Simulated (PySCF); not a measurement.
## Spinor energies of Lr⁸³⁺ (lawrencium, charge +83)

Start: [Ar] 3d2; 3d3/2 filled at m_j = +1/2, +3/2. Calculated with PySCF 2.14 in an even-tempered Gaussian basis (14 s from 36 bohr⁻², ratio 2.8; 13 p from 46 bohr⁻², ratio 2.8; 8 d from 46 bohr⁻², ratio 2.8; 3 f from 140 bohr⁻², ratio 3): generalised Hartree-Fock with the X2C-1e Hamiltonian and a Gaussian nucleus; one run each with spin-orbit coupling (SO) switched off, then screened by Boettger's factors.

```json
{"spinor shell": "1s1/2", "electrons": "2", "ε, spin-free (eV)": "-161615.3", "ε, screened SO (eV)": "-161445.0", "weight of nominal j (screened SO)": "1.000", "rms radius, screened SO (bohr)": "0.0127"}
{"spinor shell": "2s1/2", "electrons": "2", "ε, spin-free (eV)": "-37677.4", "ε, screened SO (eV)": "-37619.6", "weight of nominal j (screened SO)": "1.000", "rms radius, screened SO (bohr)": "0.0513"}
{"spinor shell": "2p1/2", "electrons": "2", "ε, spin-free (eV)": "-31481.1", "ε, screened SO (eV)": "-36708.5", "weight of nominal j (screened SO)": "1.000", "rms radius, screened SO (bohr)": "0.0424"}
{"spinor shell": "2p3/2", "electrons": "4", "ε, spin-free (eV)": "-31481.1", "ε, screened SO (eV)": "-29791.0", "weight of nominal j (screened SO)": "1.000", "rms radius, screened SO (bohr)": "0.0532"}
{"spinor shell": "3s1/2", "electrons": "2", "ε, spin-free (eV)": "-14551.8", "ε, screened SO (eV)": "-14533.8", "weight of nominal j (screened SO)": "1.000", "rms radius, screened SO (bohr)": "0.128"}
{"spinor shell": "3p1/2", "electrons": "2", "ε, spin-free (eV)": "-12784.7", "ε, screened SO (eV)": "-14176.5", "weight of nominal j (screened SO)": "1.000", "rms radius, screened SO (bohr)": "0.120"}
{"spinor shell": "3p3/2", "electrons": "4", "ε, spin-free (eV)": "-12784.7", "ε, screened SO (eV)": "-12315.2", "weight of nominal j (screened SO)": "1.000", "rms radius, screened SO (bohr)": "0.139"}
{"spinor shell": "3d3/2", "electrons": "2", "ε, spin-free (eV)": "-11718.8", "ε, screened SO (eV)": "-11923.1", "weight of nominal j (screened SO)": "1.000", "rms radius, screened SO (bohr)": "0.117"}
```

```json
{"quantity": "E (hartree)", "spin-free": "-28723.56237", "screened SO": "-28921.80027"}
{"quantity": "M_J", "spin-free": "2", "screened SO": "2"}
{"quantity": "⟨J²⟩", "spin-free": "8.000", "screened SO": "6.001"}
{"quantity": "⟨L²⟩", "spin-free": "12.000", "screened SO": "10.199"}
{"quantity": "⟨S²⟩", "spin-free": "2.000", "screened SO": "1.735"}
```

Each row is a mean over spinors that exchange with the open shell spreads, by up to 55.380 eV (3p1/2).

Breit and QED terms are absent; they matter most for the inner s and p1/2 levels.

Densities and radii are taken from the X2C orbitals without a picture-change correction, which distorts them close to the nucleus.

Without spin-orbit coupling the j labels of p, d and f shells carry no meaning; the spin-free column gives the mean over the occupied spinors of each nl shell, and its ⟨J²⟩ belongs to a mixture of degenerate components.

Of two timed runs behind this, the shorter took 7.4 s of wall time and the longer 16 s, on one thread of Arm Neoverse N1. The hosts were shared, so the times are rough. Work shared with other runs, such as the integrals, isn't counted.
